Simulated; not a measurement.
System: AlOFH4, charge 0, singlet. AlOFH4 (SMILES O.[F][AlH2]).
B3LYP-D3(BJ)/def2-TZVP minimum from the program:
```xyz
7

Al     0.4722    -0.5475    -0.0575
H      1.0658    -0.9175     1.3659
H      1.2980    -0.7168    -1.3894
F     -1.2001    -0.6898    -0.2213
O      0.2973     1.4448     0.1999
H     -0.6458     1.6418     0.0902
H      0.5654     1.7594     1.0733
```

Total energies in hartree. UHF or UKS for unpaired electrons; spin-orbit terms are left out. Cores are frozen in correlated methods. No relativity. For partners of very few electrons the exact lower level stands in for a higher one.

```tsv
species	HF/cc-pV(T+d)Z	CCSD(T)/cc-pV(T+d)Z	HF/cc-pV(Q+d)Z	CCSD(T)/cc-pV(Q+d)Z	CCSD(T)/cc-pV(D+d)Z	CCSDT(Q)/cc-pV(D+d)Z
1: AlOFH4 (SMILES O.[F][AlH2])	-418.72565	-419.36768	-418.74569	-419.43666	-419.15048	-419.15201
2: Al (doublet)	-241.87908	-241.93131	-241.88044	-241.93374	-241.92191	-241.92229
3: H (doublet)	-0.49981	-0.49981	-0.49995	-0.49995	-0.49928	-0.49928
4: F (doublet)	-99.40552	-99.62036	-99.41377	-99.65026	-99.52757	-99.52776
5: O (triplet)	-74.81176	-74.97396	-74.81729	-74.99357	-74.90995	-74.91013
```

Q: Work out the atomisation energy (electronic, to ground-state atoms) in kcal/mol: take Hartree-Fock from cc-pV(Q+d)Z, extrapolate the CCSD(T) correlation energy as X^-3 (X = 3, 4), and add CCSDT(Q) - CCSD(T) in cc-pV(D+d)Z. 1 hartree = 627.51 kcal/mol.

A: 
Species 1: correlation (64·(-0.69097) - 27·(-0.64203))/37 = -0.72668; step -0.00153; E1 = -418.74569 + (-0.72668) + (-0.00153) = -419.47390
Species 2: correlation (64·(-0.05330) - 27·(-0.05223))/37 = -0.05408; step -0.00038; E2 = -241.88044 + (-0.05408) + (-0.00038) = -241.93490
Species 3: correlation (64·(0.00000) - 27·(0.00000))/37 = 0.00000; step +0.00000; E3 = -0.49995 + (0.00000) + (+0.00000) = -0.49995
Species 4: correlation (64·(-0.23649) - 27·(-0.21484))/37 = -0.25229; step -0.00019; E4 = -99.41377 + (-0.25229) + (-0.00019) = -99.66625
Species 5: correlation (64·(-0.17628) - 27·(-0.16220))/37 = -0.18655; step -0.00018; E5 = -74.81729 + (-0.18655) + (-0.00018) = -75.00402
-1·E1 +1·E2 +4·E3 +1·E4 +1·E5 = 0.86893 hartree = 545.3 kcal/mol.
